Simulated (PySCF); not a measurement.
Computed with PBE-D3(BJ)/def2-TZVP // B3LYP-D3(BJ)/def2-TZVP (PySCF 2.14.0). Gas-phase values, no solvent. One relaxed conformer stands for a flexible species; it need not be the lowest. 

Reference species (SMILES): `C(/C=C\C)=C` (C–C–C–C torsion 180°) (neutral, multiplicity 1).

| Item | Result |
|---|---|
| HOMO–LUMO gap | 3.90 eV |
| HOMO | -5.52 eV |

Changed species: `C=C1C[C@@H]1C`.

Task: Give the shifts of the HOMO–LUMO gap and HOMO.

Result: the HOMO–LUMO gap rises by 1.51 eV, to 5.41 eV; the HOMO drops by 0.73 eV, to -6.25 eV.
